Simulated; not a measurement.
Program: an electronic-structure code. Geometries: PBE0-D4/def2-TZVP. ΔE: electronic, gas phase. CBS: MP2 limit from def2 TZ/QZ plus the TZ coupled-cluster correction, frozen cores. This one scheme is used for every species. For Ga outer-core shells are correlated without core-valence functions, which leaves a few kJ/mol of doubt a bond. Scalar relativity is left out up to krypton. One conformer a species, not always the lowest.

`C[CH2][GaH][NH2]` + NH₃ → `[NH2][GaH][NH2]` + `CC`  (ligand exchange at a Ga–C bond)

`C[CH2][GaH][NH2]`:

```xyz
12

C    -0.495   -0.017    1.490
C     0.393    0.907    0.665
Ga    0.626    0.357   -1.214
N    -0.217   -1.170   -1.734
H    -0.095   -1.035    1.525
H    -1.504   -0.084    1.075
H    -0.594    0.326    2.524
H    -0.004    1.928    0.667
H     1.389    0.988    1.114
H     1.459    1.087   -2.322
H    -0.174   -1.551   -2.664
H    -0.784   -1.736   -1.126
```

NH₃:

Cartesian coordinates in Å:
```
N 0.078 0.209 -0.173
H -0.050 -0.664 -0.671
H 0.768 0.040 0.550
H -0.796 0.415 0.294
```

`[NH2][GaH][NH2]`:

Cartesian coordinates in Å:
```
N 1.390 0.333 -0.664
Ga -0.366 0.497 -0.231
N -1.069 -0.764 0.870
H 1.983 -0.423 -0.371
H 1.859 0.953 -1.300
H -1.229 1.667 -0.777
H -2.018 -0.741 1.198
H -0.549 -1.523 1.275
```

`CC`:

Z-matrix (Å, degrees):
```
C
C 1 1.519
H 1 1.093 2 111.4
H 1 1.093 2 111.4 3 120.0
H 1 1.093 2 111.4 3 -120.0
H 2 1.093 1 111.4 3 180.0
H 2 1.093 1 111.4 3 -60.0
H 2 1.093 1 111.4 3 60.0
```

| species | MP2/def2-SVP energy (Eh) |
| --- | --- |
| `C[CH2][GaH][NH2]` | -2058.44061 |
| NH₃ | -56.33509 |
| `[NH2][GaH][NH2]` | -2035.32350 |
| `CC` | -79.47706 |

Question: Work out ΔE.

Answer: ΔE = (-2035.32350) + (-79.47706) − (-2058.44061) − (-56.33509) = -0.02486 Eh = -15.6 kcal/mol. CCSD(T)/CBS gives -13.0 kcal/mol.

Largest T1 diagnostic among the species: 0.013.

From BLYP to BHLYP (50 % exact exchange), in def2-TZVPP and without D4, ΔE moves by −1.6 kcal/mol. The D4 term adds +1.3 kcal/mol with B3LYP and +0.8 kcal/mol with PBE0; it sums over pairs of atoms, weighted by their polarisabilities, and B3LYP, whose exchange is more repulsive, gets the larger term.

B3LYP here is the variant with VWN-RPA as its local correlation; programs differ in this.

Wall times of runs on species here (4 to 12 atoms): CCSD(T)/def2-SVP single point (4 runs), 0.5 to 8 s each on 2 to 4 threads; PBE0-D4/def2-TZVPP single point (4 runs), 0.46 to 3.2 s each on 2 to 4 threads; CCSD(T)/def2-TZVPP single point (4 runs), 1.6 s to 3.2 min each on 2 to 4 threads, plus one NVIDIA H100 GPU for one of the runs; PBE0-D4/def2-TZVP relaxation (4 runs), 2.4 to 23 s each on 2 to 4 threads; PBE0-D4/def2-TZVP vibrational analysis (4 runs), 7.5 s to 2.8 min each on 2 to 4 threads. They ran on AMD EPYC 7R13 or Arm Neoverse V1 (where recorded). Some hosts and some GPUs were shared, so the times are rough. The program was a development build.
